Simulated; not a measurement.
Input (r2SCANh/def2-TZVPD):

Input:
```yaml
crystal:
  periodic: [false, false, false]
  atoms:
    - {symbol: Sn, position_ang: [-0.02231820, 0.02218151, -0.01021587]}
    - {symbol: H, position_ang: [0.26167273, -1.13672385, -1.25421430]}
    - {symbol: H, position_ang: [-0.60513251, -0.78890477, 1.39467242]}
    - {symbol: H, position_ang: [1.45936983, 0.81655287, 0.37033548]}
basis:
  gaussian:
    orbitals: def2-TZVPD
hamiltonian:
  xc: {name: r2SCANh}
magnetization: {spin_polarized: true, initial_magnetization: 1}
output: {forces: true}
```

End of the output:

```
mean field: 0.27 GiB planned
mean field evaluation 1: about -5880.1533 eV, gradient 8.0e0 eV
mean field evaluation 2: about -5880.4184 eV, gradient 5.8e0 eV
mean field evaluation 4: about -5880.5657 eV, gradient 1.8e-1 eV
mean field evaluation 8: about -5880.5940 eV, gradient 3.0e-2 eV
mean field evaluation 16: about -5880.5940 eV, gradient 5.3e-5 eV
mean field -5880.59399545 eV, -216.1078433230 hartree, gradient 5.3e-5 eV, S^2 0.753142; 0 other end points of the search recorded, 0 dependent functions left out
the calculation of the forces begins
reference -5880.59401257 eV, -216.1078439520 hartree; 13, 12 occupied and 70, 71 virtual orbitals, 562 factors
Total energy: -5880.59401257 eV, -216.1078439520 hartree
Atom 0 at    -0.022318     0.022182    -0.010216 Å, force     0.128418    -0.127686     0.058847 eV/Å
Atom 1 at     0.261673    -1.136724    -1.254214 Å, force    -0.032987     0.110815     0.107156 eV/Å
Atom 2 at    -0.605133    -0.788905     1.394672 Å, force     0.044141     0.079880    -0.128587 eV/Å
Atom 3 at     1.459370     0.816553     0.370335 Å, force    -0.139572    -0.063010    -0.037415 eV/Å
Dipole moment:    -0.050977     0.050669    -0.023339 e Å
```
